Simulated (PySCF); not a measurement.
C6H14N2P (charge +1).
Atom-mapped SMILES: `[CH3:1][N:2]1[CH:3]=[CH:4][N:5]([CH3:6])[P+:7]1([CH3:8])[CH3:9]`

Cartesian coordinates in Å at the GFN2-xTB level; atoms count from 1:
```xyz
23
C6H14N2P angstrom
C     -1.668    1.933   -0.761
N     -0.442    1.244   -0.414
C      0.815    1.892   -0.390
C      1.797    1.078   -0.022
N      1.337   -0.226    0.271
C      2.227   -1.297    0.672
P     -0.293   -0.332    0.047
C     -0.794   -1.519   -1.247
C     -1.212   -0.756    1.567
H     -1.587    2.379   -1.754
H     -1.887    2.724   -0.041
H     -2.494    1.223   -0.764
H      0.872    2.926   -0.662
H      2.842    1.294    0.072
H      2.788   -1.013    1.564
H      1.641   -2.187    0.900
H      2.934   -1.536   -0.124
H     -0.491   -2.525   -0.962
H     -1.876   -1.505   -1.372
H     -0.314   -1.250   -2.188
H     -0.885   -0.108    2.380
H     -2.279   -0.616    1.403
H     -1.036   -1.796    1.837
```

Probes without a nucleus sit at each ring's centroid and 1 Å off its mean plane on both sides; NICS is minus the shielding there, NICSzz its component along the normal. Level: GIAO PBE0/pcSseg-1 (PySCF, non-relativistic, gas phase) on the GFN2-xTB geometry, one conformer.

Ring bond lengths (Å), with Mayer bond orders in brackets: N2–C3 1.414 (0.93), C3–C4 1.328 (1.84), C4–N5 1.414 (0.93), N5–P7 1.648 (1.06), P7–N2 1.648 (1.06).

**Question.** What do the NICS probes read (ppm)?

**Answer.** 
```tsv
ring	type	NICS(0)	NICS(1), two faces	NICS(1)zz, two faces	rms pucker (Å)	centre to ring atoms, mean (Å)
N2–C3–C4–N5–P7	5-membered ring with 2 N and P; formal bonds 1 double, 4 single	-7.7	-3.4 / -3.4	-4.9 / -4.9	0.00	1.26
```

**Question.** What can be read from them?

**Answer.** 
- N2–C3–C4–N5–P7: mean NICS(1)zz -4.9 ppm, shielded. P7 has four or more neighbours, so the value isn't read as a sign of a π ring current.

**Question.** At the first NICS(1) probe listed for ring N2–C3–C4–N5–P7, 1 Å off the ring, what do the in-plane components average?

**Answer.** The isotropic value is a third of the trace: (3 × -3.4 − (-4.9))/2 = -2.6 ppm.

**Question.** What are the shieldings of the ring atoms and their hydrogens in the same run (means over atoms taken as equivalent)?

**Answer.** 
```tsv
atoms	environment	σ isotropic (ppm)
N2 (×2)	nitrogen bonded to 2 C and P	199.4
C3 (×2)	vinylic carbon bearing nitrogen	61.9
P7	phosphorus bonded to 2 C and 2 N	261.6
H13 (×2)	vinylic hydrogen	25.44
```

Timing: the PBE0/pcSseg-1 NMR shielding run behind this (23 atoms in its input) needed 58 s of wall time on one thread (processor not recorded).
